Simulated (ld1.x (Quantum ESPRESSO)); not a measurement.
Scattering properties, TM potential for ytterbium (Yb)

ld1.x (Quantum ESPRESSO) 7.5 input, shortened:

```
&input
   title='Yb', zed=70., rel=1, dft='PZ', iswitch=3,
   config='[Xe] 4f14 5d0 6s2 6p0'
 /
 &inputp
   pseudotype=2, tm=.true., lloc=0,
   nlcc=.true.
 /
4
5P  2  1   6.00   0.00  2.30  2.30  0.0
5D  3  2   0.00   0.00  2.85  2.85  0.0
4F  4  3  14.00   0.00  0.90  0.90  0.0
5S  1  0   2.00   0.00  1.25  1.25  0.0
 &test
   configts(1)='4f14 5s2 5p6 5d0 6s2 6p0'
 /
```

Occupied shells without a wave of their own: 6s. They enter only through the test configuration that unscreens the potential, and ld1.x also counts them in the model core charge.

The phase is arctan(r·u′/u) with u = r·R(r), unwrapped; energies in Ry, scanned from -6 to 5 Ry. A pole is an energy at which the radial function vanishes at the test radius. The pseudo phase is shifted by a multiple of π to meet the all-electron one at the reference energy, and phase errors are pseudo minus all-electron; the curves can meet again beyond the range given. Levels narrower than the energy grid can be missing from the lists of poles.

```tsv
channel	radius (bohr)	reference energy (Ry)	poles, all-electron	poles, pseudo	unbroken range about the reference energy with phases within 0.05 rad	phase error 1 Ry above the reference energy (rad)
s	3.10	-4.05	-4.04, 1.57	-4.04, 1.53	below 3.6	-0.000
p	3.10	-2.03	-1.96, 2.82	-1.96, 2.71	below 0.4	-0.001
d	3.10	-0.06	0.58	0.58	below 2.2	+0.002
f	3.10	-0.24	-0.22, 3.20	-0.22, 3.27	below 4.6	+0.003
```

ld1.x takes every shell without a wave as core, so the model core holds the 6s electrons as well and exchange and correlation see them twice. This cancels in the reference configuration, but the file is broken for other ones, and its errors say nothing about a proper core correction.

Phases in the p channel:

```
E (Ry)  all-electron  pseudo
 -6.00         1.433   1.433
 -5.48         1.425   1.425
 -4.96         1.417   1.417
 -4.44         1.406   1.406
 -3.92         1.392   1.392
 -3.40         1.374   1.374
 -2.88         1.344   1.344
 -2.36         1.256   1.256
 -1.84        -1.691  -1.691
 -1.32        -1.813  -1.813
 -0.80        -1.897  -1.899
 -0.28        -2.043  -2.049
  0.24        -2.456  -2.485
  0.76        -3.714  -3.780
  1.28        -4.367  -4.392
  1.80        -4.562  -4.577
  2.32        -4.655  -4.667
  2.84        -4.714  -4.726
  3.36        -4.762  -4.776
  3.88        -4.809  -4.830
  4.40        -4.867  -4.901
  4.92        -4.960  -5.035
```

Time and hardware: the run behind this needed 7.1 s of wall time on one thread (processor not recorded).
